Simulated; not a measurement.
All values below come from PBE-D3(BJ)/def2-SVP // B3LYP-D3(BJ)/def2-SVP. Gas-phase values, no solvent. One relaxed conformer stands for a flexible species; it need not be the lowest.  In the def2 sets, heavy atoms carry core potentials.

Reference species: adamantane-like cage (HSn)3(2,2,2-trifluoroethylSn)O6 (neutral, multiplicity 1).

```yaml
HOMO–LUMO gap: 3.74 eV
LUMO: -2.80 eV
HOMO: -6.53 eV
```

After one change: the HOMO–LUMO gap is nearly the same; the LUMO increases by 0.22 eV; the HOMO goes up by 0.22 eV.

### Question
What was changed between the two runs? The new species is one of these.
A. adamantane-like cage (HSn)3(benzylSn)O6
B. adamantane-like cage (HSn)3(but-3-enylSn)O6
C. adamantane-like cage (HSn)3(trifluoromethylSn)O6

### Answer
B, adamantane-like cage (HSn)3(but-3-enylSn)O6
